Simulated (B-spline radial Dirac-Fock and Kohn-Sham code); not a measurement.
# How the binding energies of Ho²⁺ add up

System: Ho²⁺ in the configuration [Xe] 4f11, inside a Watson sphere of charge -2 and radius 2.4 Å (a model of the Madelung potential; inside it an electron's potential energy is raised by 12.0 eV); nuclear rms radius 5.2022 fm (A = 165).

The run's input, task.json:

```json
{"items": [{
  "Z": 67,
  "q": 2,
  "cfg": [[1, 0, 2], [2, 0, 2], [2, 1, 6], [3, 0, 2], [3, 1, 6], [3, 2, 10], [4, 0, 2], [4, 1, 6], [4, 2, 10], [4, 3, 11], [5, 0, 2], [5, 1, 6]],
  "A": 165,
  "rrms": 5.2022,
  "watson": [-2, 2.4],
  "do": ["binding"]
}]}
```

Launch: `python xray_run.py task.json out`

Model: relaxed Dirac-Fock hole states (ΔSCF) with Breit and QED corrections and a finite nucleus. Program: a radial B-spline solver. Correlation energy is missing from these numbers. Energies are counted from the vacuum level.

All terms are in eV, carry their sign (relaxation lowers the binding energy) and add up to the binding energy; ⟨r⟩ is the mean radius of the orbital in the initial state.

| subshell | −ε (Koopmans) | relaxation | Gaunt | retardation | QED | binding energy | ⟨r⟩ (bohr) |
| --- | --- | --- | --- | --- | --- | --- | --- |
| K | 55953.0 | -82.13 | -181.09 | 15.98 | -85.78 | 55620.0 | 0.021 |
| L1 | 9483.6 | -48.56 | -18.93 | 1.28 | -11.94 | 9405.4 | 0.087 |
| L2 | 9004.4 | -52.66 | -32.88 | 3.60 | 0.32 | 8922.8 | 0.073 |
| L3 | 8145.3 | -50.32 | -23.05 | 4.67 | -0.96 | 8075.7 | 0.080 |
| M1 | 2172.8 | -27.33 | -3.24 | 0.18 | -2.69 | 2139.7 | 0.229 |
| M2 | 1963.4 | -28.13 | -5.85 | 0.58 | 0.01 | 1930.0 | 0.219 |
| M3 | 1780.6 | -26.97 | -3.88 | 0.84 | -0.24 | 1750.3 | 0.232 |
| M4 | 1426.6 | -29.22 | -2.37 | 0.19 | 0.21 | 1395.4 | 0.205 |
| M5 | 1387.1 | -28.78 | -1.53 | 0.21 | 0.10 | 1357.1 | 0.209 |
| N1 | 456.2 | -11.43 | -0.66 | 0.04 | -0.63 | 443.6 | 0.519 |
| N2 | 371.6 | -11.10 | -1.18 | 0.12 | 0.01 | 359.4 | 0.530 |
| N3 | 330.3 | -10.21 | -0.72 | 0.18 | -0.05 | 319.5 | 0.559 |
| N4 | 190.1 | -9.47 | -0.30 | 0.02 | 0.05 | 180.4 | 0.592 |
| N5 | 182.5 | -9.14 | -0.13 | 0.03 | 0.02 | 173.2 | 0.603 |
| N6,7 | 15.07 | -6.30 | 0.12 | -0.02 | 0.02 | 8.90 | 0.817 |
| O1 | 63.17 | -1.50 | -0.09 | 0.00 | -0.09 | 61.49 | 1.304 |
| O2 | 37.75 | -1.22 | -0.13 | 0.01 | 0.00 | 36.41 | 1.459 |
| O3 | 32.40 | -1.00 | -0.07 | 0.02 | 0.00 | 31.36 | 1.559 |

For the deepest level, K (1s), the Breit terms make up -0.297 % of the binding energy, QED -0.154 % and orbital relaxation -0.148 %.

Values without a named source are computed, but for edge energies of neutral atoms, which are taken from tables.
